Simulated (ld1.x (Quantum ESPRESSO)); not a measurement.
**PBE TM dataset for antimony, scalar-relativistic all-electron reference.**

ld1.x (Quantum ESPRESSO) 7.5 was run on this input:

```
&input
   title='Sb', zed=51., rel=1, dft='PBE', iswitch=3,
   config='[Kr] 4d10 5s2 5p1',
   nld=3, rlderiv=1.60, eminld=-11.0, emaxld=5.0, deld=0.04
 /
 &inputp
   pseudotype=2, tm=.true., lloc=0,
   nlcc=.true.,
   file_pseudopw='Sb.UPF', file_wfcaegen='ae.wfc', file_wfcncgen='nc.wfc', file_beta='beta', file_chi='chi'
 /
3
4P  2  1   6.00   0.00  1.45  1.45  0.0
4D  3  2  10.00   0.00  1.15  1.15  0.0
5S  1  0   2.00   0.00  0.90  0.90  0.0
 &test
   configts(1)='4p6 4d10 5s2 5p1'
 /
```

Command:

```bash
ld1.x < Sb.in > Sb.out
```

Resulting log (shortened: banner, matrices, multipoles, cross overlaps and the repeated all-electron block are left out):

```
[... start of the log left out ...]
     Computing logarithmic derivative in   1.60712
     Message from routine run_pseudo:
     Warning: convergence not achieved
     Computing logarithmic derivative in   1.60712
     Computing the partial wave expansion
       no projector for channel:   0
     R is outside the sphere for l=    1 j= 0.00
     R is outside the sphere for l=    2 j= 0.00

     ---------------------- Testing the pseudopotential ----------------------

     Sb
     scalar relativistic calculation

     atomic number is 51.00   valence charge is 21.00
     dft =PBE   lsd =0 sic =0 latt =0  beta=0.20 tr2=1.0E-14
     mesh =1243 r(mesh) =  98.80758 xmin = -7.00 dx = 0.01250

     n l     nl             e AE (Ry)        e PS (Ry)    De AE-PS (Ry)
     2 1     4P   1( 6.00)       -8.83594     -293.53077      284.69483  !
     3 2     4D   1(10.00)       -3.81151     -661.85645      658.04494  !
     1 0     5S   1( 2.00)       -2.16204      -67.26085       65.09880  !
     3 1     5P   1( 1.00)       -1.47592      -14.79877       13.32285  !

     eps = 2.0E+01  iter =201

     Etot =  -12961.123165 Ry,   -6480.561582 Ha, -176345.064312 eV
     Etotps = -8599.879930 Ry,   -4299.939965 Ha, -117007.327221 eV

     Ekin =   -8137.477623 Ry,   -4068.738812 Ha, -110716.023334 eV
     Encl =    -462.520655 Ry,    -231.260328 Ha,   -6292.914097 eV
     Ehrt =      48.230636 Ry,      24.115318 Ha,     656.211236 eV
     Ecxc =     -48.112288 Ry,     -24.056144 Ha,    -654.601026 eV
     (Ecc =     -27.978446 Ry,     -13.989223 Ha,    -380.666153 eV)

     ---------------------- End of pseudopotential test ----------------------
```

The run took about 2.5 s on one core of a shared server CPU.
